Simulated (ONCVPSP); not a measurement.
# Transferability test, ONCV potential for zinc

* Element: Zn
* Generator: ONCVPSP 4.0.1
* Type: optimised norm-conserving Vanderbilt (ONCV)
* Functional: PBE
* Relativity: scalar-relativistic
* Frozen core: [Ar]
* Valence charge: 12
* Reference configuration: 3d10 4s1.5 4p0.5
* Partial waves: 4s: rc 1.95 bohr, ncon 5, nbas 9, qcut 4.2 1/bohr, 2 projectors, debl 1.6 Ha; 4p: rc 3.25 bohr, ncon 3, nbas 6, qcut 2.6 1/bohr, 1 projector; 3d: rc 1.35 bohr, ncon 3, nbas 7, qcut 13.1 1/bohr, 2 projectors, debl 1.8 Ha
* Local potential: polynomial inside 1.10 bohr (lpopt 2, dvloc0 6 Ha)
* Core correction: none

Energies are relative to the spin-unpolarised reference configuration 3d10 4s1.5 4p0.5; without spin polarisation the order of configurations can differ from experiment. Not all tests gave a result: 1 of 4 tests not solved or not reliable.

```tsv
valence configuration	charge	ΔE all-electron (eV)	error AE − PS (meV)
3d10 4s2 4p0	0	-2.487	+1.7
3d10 4s1 4p0	+1	7.402	-1.1
3d9 4s2 4p0	+1	15.414	-108
```

Cost: the ONCVPSP run behind this took 3 s on one thread (processor not recorded).
